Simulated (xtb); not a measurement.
CNO, charge -1, singlet, at a GFN2-xTB geometry (a state made from the parent by changing its charge); GFN0-xTB run with xtb.

Input for xtb:
```
$ xtb mol.xyz --gfn 0 --chrg -1 --acc 0.0001 --json

# file mol.xyz
3

N     -0.00000000    -0.00000000    -1.24096110
C     -0.00000000    -0.00000000    -0.07274307
O      0.00000000     0.00000000     1.14039827
```

The log (banner, timings and long lists left out):

```
   ID    Z sym.   atoms
    1    7 N      1
    2    6 C      2
    3    8 O      3

           -------------------------------------------------
          |                Calculation Setup                |
           -------------------------------------------------

           -------------------------------------------------
          |                 G F N 0 - x T B                 |
           -------------------------------------------------

          ...................................................
          :                      SETUP                      :
          :.................................................:
          :  # basis functions                  12          :
          :  # atomic orbitals                  12          :
          :  # shells                            6          :
          :  # electrons                        16          :
          :  electronic temp.          300.0000000     K    :
          :  accuracy                    0.0001000          :
          :  -> integral cutoff          0.6500000E+02      :
          :  -> integral neglect         0.1000000E-11      :
          ...................................................

         :::::::::::::::::::::::::::::::::::::::::::::::::::::
         ::                     SUMMARY                     ::
         :::::::::::::::::::::::::::::::::::::::::::::::::::::
         :: total energy              -9.846374865431 Eh    ::
         :: gradient norm              0.167519614752 Eh/a0 ::
         :: HOMO-LUMO gap              6.510588432103 eV    ::
         ::.................................................::
         :: H0 energy                 -8.649466564010 Eh    ::
         :: repulsion energy           0.111915811624 Eh    ::
         :: electrostat energy        -1.284252408720 Eh    ::
         :: -> Gsolv                   0.000000000000 Eh    ::
         ::    -> Gsasa                0.000000000000 Eh    ::
         ::    -> Gshift               0.000000000000 Eh    ::
         :: dispersion energy         -0.000456213282 Eh    ::
         :: short-range corr.         -0.024115491044 Eh    ::
         :: add. restraining           0.000000000000 Eh    ::
         :: total charge              -1.000000000000 e     ::
         :::::::::::::::::::::::::::::::::::::::::::::::::::::

           -------------------------------------------------
          |                Property Printout                |
           -------------------------------------------------

    * Orbital Energies and Occupations

         #    Occupation            Energy/Eh            Energy/eV
      -------------------------------------------------------------
         1        2.0000           -0.7029664             -19.1287
         2        2.0000           -0.6831010             -18.5881
         3        2.0000           -0.5512377             -14.9999
         4        2.0000           -0.5227055             -14.2235
         5        2.0000           -0.5227055             -14.2235
         6        2.0000           -0.4827704             -13.1369
         7        2.0000           -0.4296234             -11.6906
         8        2.0000           -0.4296234             -11.6906 (HOMO)
         9                         -0.1903636              -5.1801 (LUMO)
        10                         -0.1903636              -5.1801
        11                          0.1201776               3.2702
        12                          1.0044257              27.3318
      -------------------------------------------------------------
                  HL-Gap            0.2392597 Eh            6.5106 eV
             Fermi-level            0.0000000 Eh            0.0000 eV

     #   Z          covCN         q      C6AA      α(0)
     1   7 N        0.911    -1.066    56.619    10.892
     2   6 C        1.766     0.850    16.456     6.551
     3   8 O        0.856    -0.783    30.981     7.469

 Mol. C6AA /au·bohr⁶  :        292.654575
 Mol. C8AA /au·bohr⁸  :       6717.859871
 Mol. α(0) /au        :         24.912101

Wiberg/Mayer (AO) data.
largest (>0.10) Wiberg bond orders for each atom

 ---------------------------------------------------------------------------
     #   Z sym  total        # sym  WBO       # sym  WBO       # sym  WBO
 ---------------------------------------------------------------------------
     1   7 N    2.483 --     2 C    2.106     3 O    0.377
     2   6 C    3.889 --     1 N    2.106     3 O    1.783
     3   8 O    2.159 --     2 C    1.783     1 N    0.377
 ---------------------------------------------------------------------------

Topologies differ in total number of bonds
Writing topology from bond orders to xtbtopo.mol

 dipole moment from electron density (au)
     X       Y       Z
   0.0000  -0.0000   1.8605  total (Debye):    4.729

           -------------------------------------------------
          | TOTAL ENERGY               -9.846374865431 Eh   |
          | GRADIENT NORM               0.167519614752 Eh/α |
          | HOMO-LUMO GAP               6.510588432103 eV   |
           -------------------------------------------------

normal termination of xtb
```
